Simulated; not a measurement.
Reactions of C₂H₇BSSi (`BSC(=C)[SiH3]`).

Calculated with an electronic-structure code (gas phase, PBE0-D4/def2-TZVP geometries, no zero-point term in ΔE). CCSD(T)/CBS is the MP2 limit (def2-TZVPP, def2-QZVPP) plus CCSD(T) − MP2 in def2-TZVPP, frozen cores. This one scheme is used for every species. DFT in def2-TZVPP. B3LYP here is the variant with VWN-RPA as its local correlation; programs differ in this. For Ge, Se outer-core shells are correlated without core-valence functions, which leaves a few kJ/mol of doubt a bond. Scalar relativity is left out up to krypton. Each species was taken in one conformer, which may not be the lowest.

| reaction | B2PLYP (kJ/mol) | CCSD/CBS(def2) (kJ/mol) | PBE0-D4 (kJ/mol) | B3LYP-D4 (kJ/mol) | CCSD(T)/CBS(def2) (kJ/mol) |
| --- | --- | --- | --- | --- | --- |
| `BSC(=C)[SiH3]` + `C[SeH]` → `B[Se]C` + `C=C([SiH3])S` | 6 | 6 | 8 | 9 | 6 |
| `BSC(=C)[SiH3]` + `CC(O)[SiH3]` → `BCC(O)[SiH3]` + `C=C([SiH3])S` | 108 | 105 | 110 | 108 | 109 |
| `BSC(=C)[SiH3]` + `N[SiH](F)F` → `BN[SiH](F)F` + `C=C([SiH3])S` | -29 | -28 | -22 | -29 | -25 |
| `BSC(=C)[SiH3]` + `OB1CO1` → `BOB1CO1` + `C=C([SiH3])S` | -14 | -14 | -1 | -13 | -9 |
| `BSC(=C)[SiH3]` + `OB(Cl)CF` → `FCB(Cl)O[SiH3]` + `BSC=C` | -104 | -103 | -89 | -100 | -98 |
| `BSC(=C)[SiH3]` + CH₃SH → `C=C([SiH3])SC` + `BS` | -2 | -1 | -2 | -3 | -1 |
| `BSC(=C)[SiH3]` + `CO[SiH](O)F` → `CO[SiH](F)O[SiH3]` + `BSC=C` | -109 | -108 | -94 | -106 | -102 |
| `BSC(=C)[SiH3]` + `O[SiH2][GeH2][F]` → `BO[SiH2][GeH2][F]` + `C=C([SiH3])S` | -33 | -31 | -21 | -32 | -26 |
| `BSC(=C)[SiH3]` + acetaldehyde → `CC(=O)[SiH3]` + `BSC=C` | 20 | 24 | 23 | 21 | 24 |
| `BSC(=C)[SiH3]` + `CC1=CS1` → `BC1=C(C)S1` + `C=C([SiH3])S` | 22 | 39 | 25 | 18 | 37 |

Largest T1 diagnostic: 0.018, for `BC1=C(C)S1`.

Wall times of runs on species here (5 to 14 atoms): PBE0-D4/def2-TZVPP single point (24 runs), 0.35 to 8 s each on 2 to 4 threads, plus one NVIDIA H100 GPU for one of the runs; PBE0-D4/def2-TZVP vibrational analysis (17 runs), 7.5 s to 3.8 min each on 2 to 4 threads. They ran on various AMD EPYC, Arm Neoverse and Intel Xeon processors (where recorded). Some hosts and some GPUs were shared with other jobs. The program was a development build.
